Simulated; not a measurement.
Input:

```yaml
crystal:
  periodic: [false, false, false]
  atoms:
    - { symbol: C, position_ang: [2.1497, 0.661, 1.2565] }
    - { symbol: "N", position_ang: [0.7666, 0.6917, 0.6465] }
    - { symbol: C, position_ang: [0.3913, -0.6279, 0.1294] }
    - { symbol: O, position_ang: [1.2386, -0.8373, -1.0559] }
    - { symbol: Si, position_ang: [-1.4835, -0.7541, -0.0508] }
    - { symbol: C, position_ang: [-2.1439, 0.5949, -1.1508] }
    - { symbol: H, position_ang: [2.9027, 0.4215, 0.5301] }
    - { symbol: H, position_ang: [2.3688, 1.7338, 1.59] }
    - { symbol: H, position_ang: [2.1551, 0.0557, 2.1535] }
    - { symbol: H, position_ang: [0.7874, 1.3206, -0.1362] }
    - { symbol: H, position_ang: [0.6962, -1.4043, 0.8871] }
    - { symbol: H, position_ang: [1.021, -1.7614, -1.302] }
    - { symbol: H, position_ang: [-2.1999, -0.6528, 1.2815] }
    - { symbol: H, position_ang: [-1.8327, -2.0674, -0.6007] }
    - { symbol: H, position_ang: [-3.2252, 0.4577, -1.2833] }
    - { symbol: H, position_ang: [-1.667, 0.5652, -2.118] }
    - { symbol: H, position_ang: [-1.9442, 1.6029, -0.7365] }
magnetization:
  spin_polarized: true
basis:
  gaussian: { orbitals: STO-3G }
hamiltonian:
  xc: lda
relax:
  f_tol: 0.02
  max_steps: 40
```

Command:

```bash
$ dft run input.yaml --threads 1 --pin off --max-ram 2048MiB --backend cpu --events-out ev --progress --plain --runs-dir out
```

Hardware: 1 thread of Arm Neoverse V1, on a shared host.

**Question.** Roughly how long does this run take, and how much memory?

**Answer.** 42 s, with a peak of 0.17 GiB, for 10 ionic steps.
